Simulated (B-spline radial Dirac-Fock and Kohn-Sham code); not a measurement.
## Auger decay of the 3s hole in Fr

System: the Fr atom, configuration [Rn] 7s1.

Input file task.json (cfg lists n, l and occupation; rrms is the nuclear radius in fm):

```json
{"items": [{
  "Z": 87,
  "q": 0,
  "cfg": [[1, 0, 2], [2, 0, 2], [2, 1, 6], [3, 0, 2], [3, 1, 6], [3, 2, 10], [4, 0, 2], [4, 1, 6], [4, 2, 10], [4, 3, 14], [5, 0, 2], [5, 1, 6], [5, 2, 10], [6, 0, 2], [6, 1, 6], [7, 0, 1]],
  "A": 223,
  "rrms": 5.6951,
  "do": ["binding", "quiet", "decay"],
  "holes": ["K", "L1", "L2", "L3", "M1", "M2", "M3", "M4", "M5", "N1", "N2", "N3", "N4", "N5", "N6", "N7"]
}]}
```

Run with: `python xray_run.py task.json out`

These are calculated numbers from a radial B-spline solver; the model is independent-particle rates on relativistic LDA orbitals of the hole state (multipoles up to L = 3, Coulomb Auger matrix elements, transition energies from Dirac-Fock). Kinetic energies are configuration averages from the vacuum level; the two-hole energies are estimated from single-hole states.

```tsv
transition	kinetic energy (eV)	width (meV)	share (%)
M1-M3N3	104.1	1020	5.3
M1-M2O2	123.3	280	1.5
M1-M2O3	160.2	353	1.8
M1-M4N1	315.4	514	2.7
M1-M3N5	372.9	554	2.9
M1-M5N1	450.7	710	3.7
M1-M3N6	685.7	3980	20.7
M1-M3N7	694.2	4870	25.3
M1-M5N5	1039.8	354	1.8
M1-M5N7	1361.6	346	1.8
```

Coster-Kronig rates are the weakest part of this model and often come out 1.5 to 2.5 times too large. The listed channels hold 68 % of the non-radiative rate. Summed by principal shells, of 19.2 eV in all: MMN 77.6 %, MMO 13.2 %, MNN 6.0 %, MMP 1.4 %, MNO 1.4 %.
